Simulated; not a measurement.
Two isomers of CH7AlOSSi: A = `C[SiH](S)[AlH][OH]`, B = `[AlH2][CH](S)O[SiH3]`.

Program: an electronic-structure code. Geometries: PBE0-D4/def2-TZVP. ΔE: electronic, gas phase. CCSD(T)/CBS adds triple-zeta CCSD(T) − MP2 to the extrapolated MP2 energy (def2 sets, frozen cores). DFT in def2-TZVPP. B3LYP here is the variant with VWN-RPA as its local correlation; programs differ in this. One conformer a species, not always the lowest. Close contacts that the SMILES don't draw, and that count in the energies: S···Al 2.50 Å in `[AlH2][CH](S)O[SiH3]`; Al···S 2.63 Å in `C[SiH](S)[AlH][OH]`.

A:

```xyz
12

C    -0.6220    1.2769    1.6961
Si   -0.6732   -0.1522    0.4879
S    -0.6793    0.6647   -1.6265
Al    1.0576   -1.1333   -0.8247
O     0.7549   -2.6769   -1.4767
H     0.3085    1.8395    1.5994
H    -1.4642    1.9542    1.5395
H    -0.6757    0.8910    2.7181
H    -2.0140   -0.8000    0.5192
H     0.3148    1.5438   -1.4054
H     2.4372   -0.3724   -1.0197
H     1.2555   -3.0355   -2.2072
```

B:

Z-matrix (Å, degrees):
```
Al
S 1 2.500
C 1 1.967 2 49.0
H 1 1.584 2 105.6 3 -113.3
H 1 1.584 2 112.2 3 106.8
H 2 1.347 1 82.3 3 103.0
O 3 1.378 1 126.9 2 -112.5
H 3 1.098 1 114.5 2 96.8
Si 7 1.660 3 123.6 1 165.6
H 9 1.485 7 111.1 3 -79.6
H 9 1.488 7 109.2 3 40.8
H 9 1.480 7 105.9 3 160.8
```

(1) Which is lower in electronic energy at CCSD(T)/CBS, and by how much? (Best estimate.)

(2) Give E(B) − E(A) in kcal/mol with B3LYP-D4, PBE0-D4, HF/def2-TZVPP, B3LYP, MP2/def2-TZVPP, CCSD/def2-TZVPP, PBE-D4. (An estimate is asked.)

Largest T1 diagnostic: 0.013.

## Answers

(1) The calculation gave: A, by 57.9 kcal/mol.

(2) Computed: B3LYP-D4 54.9, PBE0-D4 59.3, HF/def2-TZVPP 52.8, B3LYP 55.4, MP2/def2-TZVPP 58.4, CCSD/def2-TZVPP 57.0, PBE-D4 58.2. None reverses the order clearly.

In def2-TZVPP, CCSD(T) changes the Hartree–Fock value by +4.1 kcal/mol (the triples alone add −0.1 kcal/mol) and MP2 changes it by +5.6 kcal/mol. From PBE to PBE0 (25 % exact exchange), in def2-TZVPP and without D4, E(B) − E(A) moves by +1.0 kcal/mol.

Wall-clock times of runs on species here (12 atoms): PBE-D4/def2-TZVPP single point (2 runs), 1.2 to 3.3 s each; PBE0-D4/def2-TZVPP single point (2 runs), 1.4 to 4.2 s each; B3LYP-D4/def2-TZVPP single point (2 runs), 2.4 to 7 s each; PBE0-D4/def2-TZVP relaxation (2 runs), 16 to 50 s each; PBE0-D4/def2-TZVP vibrational analysis, 74 s; CCSD(T)/def2-TZVPP single point (2 runs), 57 s to 3.7 min each. They ran on 4 threads of AMD EPYC 9R45 or Arm Neoverse V2. The hosts were shared with other jobs. The program was a development build.
